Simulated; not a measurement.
Species: Fm LVI. Configuration: [Kr] 4d9 (the NIST ground configuration).

All-electron calculation, scalar-relativistic Kohn-Sham, PBE, spin-polarised, spherical densities, finite nucleus; open shells are filled with parallel spins first (spin-orbit coupling, left out, can overturn this in heavy ions); Fermi nuclear charge, rms radius 5.89 fm (estimated from 0.836 A^(1/3) + 0.57 fm). Program: a radial shooting solver on a logarithmic mesh with Libxc functionals.

Energy parts (hartree):
total: -32476.5799
kinetic: 40150.1828
electron-nucleus: -78702.3878
Hartree: 6504.9202
exchange-correlation: -429.2952

Orbitals (lengths in bohr, moments of r in powers of bohr):
orbital,occ.,eigenvalue (hartree),<1/r>,<r>,<r^2>,<r^4>
1s up,1,-5344.763,143.7,0.01200,0.0002050,1.239e-07
1s down,1,-5344.762,143.7,0.01200,0.0002050,1.239e-07
2s up,1,-1118.156,33.95,0.05032,0.003026,0.00001622
2s down,1,-1118.099,33.95,0.05032,0.003026,0.00001622
2p up,3,-919.6260,26.91,0.04810,0.002843,0.00001622
2p down,3,-919.5750,26.92,0.04810,0.002843,0.00001622
3s up,1,-366.1818,12.50,0.1292,0.01914,0.0005508
3s down,1,-366.1531,12.50,0.1292,0.01914,0.0005506
3p up,3,-311.7288,10.57,0.1349,0.02113,0.0006927
3p down,3,-311.6974,10.57,0.1349,0.02113,0.0006924
3d up,5,-271.2245,9.687,0.1231,0.01762,0.0005313
3d down,5,-271.1756,9.686,0.1231,0.01762,0.0005311
4s up,1,-163.5792,5.867,0.2632,0.07801,0.008495
4s down,1,-163.4537,5.867,0.2632,0.07802,0.008498
4p up,3,-144.1640,5.140,0.2806,0.08919,0.01122
4p down,3,-144.0416,5.138,0.2806,0.08921,0.01123
4d up,5,-128.1625,4.741,0.2804,0.08998,0.01183
4d down,4,-128.0389,4.740,0.2805,0.09002,0.01184
5s up,0,-91.57691,3.286,0.4585,0.2348,0.07382
5s down,0,-91.51994,3.284,0.4587,0.2350,0.07393
5p up,0,-83.04436,2.962,0.4881,0.2671,0.09595
5p down,0,-82.99331,2.960,0.4883,0.2673,0.09609

The highest occupied level is 4d down at -3484.1 eV. The spin density at the nucleus is -49.57 e/bohr^3 (1s -5.85, 2s -60.10, 3s 11.34, 4s 5.03).

Time and hardware: the run behind this took 0.21 s on one thread (processor not recorded).
